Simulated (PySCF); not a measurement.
# The 7-electron isoelectronic series, spin-free X2C

All values are computed (PySCF 2.14, energy differences of UHF-based or UKS calculations, no spin-orbit coupling). Each ion has its own even-tempered basis scaled to its charge (18s13p5d5f4g for the first); frozen: nothing. Ionisation energies in eV, correlation energies of the ion in mhartree.

| ion | configuration | UHF | LDA | PBE | PBE0 | r2SCAN | MP2 (all electrons) | E_corr MP2 | NIST (with spin-orbit, Breit and QED) |
| --- | --- | --- | --- | --- | --- | --- | --- | --- | --- |
| Po⁷⁷⁺ | [He] 2s2 2p3 (4S) | 22723.3 | 22712.8 | 22716.0 | 22718.2 | 22724.0 | 22723.8 | -280.7 | 21860 ± 120 (t) |
| At⁷⁸⁺ | [He] 2s2 2p3 (4S) | 23331.2 | 23320.5 | 23323.8 | 23326.0 | 23331.9 | 23331.7 | -283.0 | 22420 ± 120 (t) |
| Rn⁷⁹⁺ | [He] 2s2 2p3 (4S) | 23948.5 | 23937.6 | 23941.0 | 23943.2 | 23949.3 | 23949.0 | -285.3 | 22990 ± 140 (t) |
| Fr⁸⁰⁺ | [He] 2s2 2p3 (4S) | 24575.3 | 24564.2 | 24567.7 | 24569.9 | 24576.1 | 24575.8 | -287.7 | 23570 ± 150 (t) |
| Ra⁸¹⁺ | [He] 2s2 2p3 (4S) | 25211.7 | 25200.5 | 25204.0 | 25206.3 | 25212.5 | 25212.3 | -290.3 | 24160 ± 160 (t) |
| Ac⁸²⁺ | [He] 2s2 2p3 (4S) | 25857.8 | 25846.4 | 25850.1 | 25852.3 | 25858.7 | 25858.4 | -292.9 | 24760 ± 170 (t) |
| Th⁸³⁺ | [He] 2s2 2p3 (4S) | 26513.7 | 26502.1 | 26505.8 | 26508.1 | 26514.6 | 26514.3 | -295.6 | 25360 ± 190 (t) |
| Pa⁸⁴⁺ | [He] 2s2 2p3 (4S) | 27179.4 | 27167.6 | 27171.5 | 27173.8 | 27180.3 | 27180.0 | -298.4 | 25970 ± 200 (t) |
| U⁸⁵⁺ | [He] 2s2 2p3 (4S) | 27855.1 | 27843.2 | 27847.1 | 27849.4 | 27856.1 | 27855.7 | -301.3 | 26590 ± 220 (t) |
| Np⁸⁶⁺ | [He] 2s2 2p3 (4S) | 28540.9 | 28528.7 | 28532.8 | 28535.1 | 28541.8 | 28541.5 | -304.4 | 27210 ± 240 (t) |

Each ion has its own basis, so a series isn't perfectly smooth.

NIST values marked (s) are semi-empirical, (t) theoretical. Open shells are high-spin determinants of the terms that Hund's rules give; for the heavier ions, far from LS coupling, these are not the ground levels.

Spin-orbit coupling of the open shells is absent from the calculated values and included in NIST's; it grows fast with Z.

At high Z the X2C-1e correlation energies are inflated by the missing two-electron picture change in the 1s pairs.
